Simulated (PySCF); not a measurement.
**Polarisability and C₆ of Rn⁶⁵⁺ (radon, charge +65)**

[Ar] 3d3, high-spin 4F determinant. Calculation: PySCF 2.14, in an uncontracted even-tempered set (17 s from 19 bohr⁻², ratio 2.5; 13 p from 25 bohr⁻², ratio 2.5; 7 d from 25 bohr⁻², ratio 2.5; 4 f from 90 bohr⁻², ratio 2.7; 3 g from 130 bohr⁻², ratio 2.7); the spin-free X2C one-electron Hamiltonian (Gaussian nucleus). Coupled (time-dependent) response in atomic units; α is the mean over directions.

```csv
method,mean α (bohr³),C₆ (like pair),S(−4)
UHF,0.001487,6.827e-05,1.669e-06
PBE0,0.001485,6.808e-05,1.671e-06
```

S(−4) is the Cauchy moment in α(ω) = α(0) + S(−4) ω² + …

Spin-orbit coupling is absent.

α(iu) at UHF:

```
u (hartree)  α(iu) (bohr³)
          0       0.001487
       4.00       0.001461
       8.00       0.001389
       16.0       0.001174
       24.0      0.0009583
       32.0      0.0007889
       40.0      0.0006657
       60.0      0.0004840
       80.0      0.0003879
        120      0.0002814
        200      0.0001722
```

A single London oscillator, α(iu) = α/(1 + u²/ω²), gives C₆ = (3/4) ω α². Matching the computed C₆ needs ω = 4 × 6.827e-05 / (3 × 0.001487²) = 41.2 hartree.

For an ion, C₆ is the dispersion term alone; charge-induced terms of lower order in 1/R come first.

Spin-orbit coupling is strong in this species (close to jj coupling), so the high-spin LS determinant is a model state, not a physical level.
